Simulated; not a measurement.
Ag I, 47 electrons, occupied as [Kr] 4d10 5s1. Method: scalar-relativistic Kohn-Sham, MS2 meta-GGA, spin-polarised, spherical densities, finite nucleus; open shells are filled with parallel spins first (spin-orbit coupling, left out, can overturn this in heavy ions); meta-GGA in the generalised Kohn-Sham scheme; Fermi nuclear charge, rms radius 4.5454 fm; computed with a radial shooting solver on a logarithmic mesh with Libxc functionals.

Local quantities along the radius. ELF = 1/(1 + alpha^2) is the electron localisation function; alpha = (tau - tau_W)/tau_unif compares the Pauli kinetic energy density with that of the uniform gas (summed over spins). tau is taken from the large components.

```
   r/bohr * ELF (the largest magnitude, 0.999, reaches the edge; | marks zero)
 0.002966 |                                                      *
 0.003988 |                                                      *
 0.005319 |                                                      *
 0.007152 |                                                      *
 0.009539 |                                                      *
  0.01282 |                                                      *
   0.0171 |                                                     *
    0.023 |                                                 *
  0.03092 |                                  *
  0.04124 |                  *
  0.05544 |                   *
  0.07395 |                                  *
  0.09942 |                                         *
   0.1326 |                                *
   0.1783 |                *
   0.2397 |                            *
   0.3197 |                                         *
   0.4298 |                                 *
   0.5733 |         *
   0.7708 |                             *
    1.028 |                                         *
    1.382 |                               *
    1.858 |                 *
    2.478 |           *
    3.332 |            *
    4.444 |              *
    5.975 |             *
    7.969 |       *
    10.71 | *
```

On this mesh the ELF has minima near r = 0.048, 0.18, 0.57, 2.9 bohr, which separate the shells, and maxima near 0.099 (0.76), 0.32 (0.77), 1.0 (0.76), 5.2 (0.28).

Run time: the run behind this needed 0.25 s of wall time on one thread of Arm Neoverse N1. The host was shared, so the time is rough.
